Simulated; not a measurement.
Species: U. Configuration: [Rn] 5f3 6d1 7s2.

Method: scalar-relativistic Kohn-Sham, Slater X-alpha with alpha = 0.881, spin-polarised, spherical densities, finite nucleus; open shells are filled with parallel spins first (spin-orbit coupling, left out, can overturn this in heavy ions); Fermi nuclear charge, rms radius 5.8571 fm; computed with a radial shooting solver on a logarithmic mesh with Libxc functionals.

Energy parts (hartree):
| part | energy |
|---|---|
| total | -28083.4036 |
| kinetic | 32977.3796 |
| electron-nucleus | -70951.8555 |
| Hartree | 10486.3400 |
| exchange | -595.2677 |

Orbitals (lengths in bohr, moments of r in powers of bohr):
orbital,occ.,eigenvalue (hartree),<r^4>
1s down,1,-4269.180,1.956e-07
1s up,1,-4269.180,1.956e-07
2s up,1,-800.3160,0.00002670
2s down,1,-800.3149,0.00002670
2p up,3,-666.1688,0.00002421
2p down,3,-666.1679,0.00002421
3s up,1,-202.6906,0.0009389
3s down,1,-202.6769,0.0009388
3p up,3,-165.3813,0.001116
3p down,3,-165.3672,0.001116
3d up,5,-132.8769,0.0008589
3d down,5,-132.8654,0.0008588
4s up,1,-51.92797,0.01889
4s down,1,-51.91736,0.01889
4p up,3,-39.69764,0.02612
4p down,3,-39.68772,0.02611
4d up,5,-27.34589,0.03265
4d down,5,-27.33495,0.03261
4f up,7,-14.23990,0.03719
4f down,7,-14.22459,0.03706
5s up,1,-11.66252,0.3391
5s down,1,-11.60866,0.3365
5p up,3,-7.85971,0.5570
5p down,3,-7.79049,0.5515
5d up,5,-3.84313,1.137
5d down,5,-3.75685,1.123
6s up,1,-1.87955,7.931
6s down,1,-1.77558,8.056
6p up,3,-0.94964,19.12
6p down,3,-0.85567,20.04
5f up,3,-0.24929,12.89
7s up,1,-0.18483,403.9
5f down,0,-0.14979,16.15
7s down,1,-0.14446,567.0
6d up,1,-0.13284,191.2
6d down,0,-0.07274,367.3

The highest occupied level is 6d up at -3.615 eV. The configuration is held as typed, so some empty levels lie below it. Spin moment in Bohr magnetons: 4. The density falls to 0.001 e/bohr^3 at r = 5.23 bohr. The electron density at the nucleus is 6.762e+06 e/bohr^3 (large components only). Summed over all electrons, <r^2> = 97.49 bohr^2, which gives a Langevin (diamagnetic) susceptibility term of -77.2 x 10^-6 cm^3/mol.

Time and hardware: the run behind this took 0.35 s on one thread (processor not recorded).
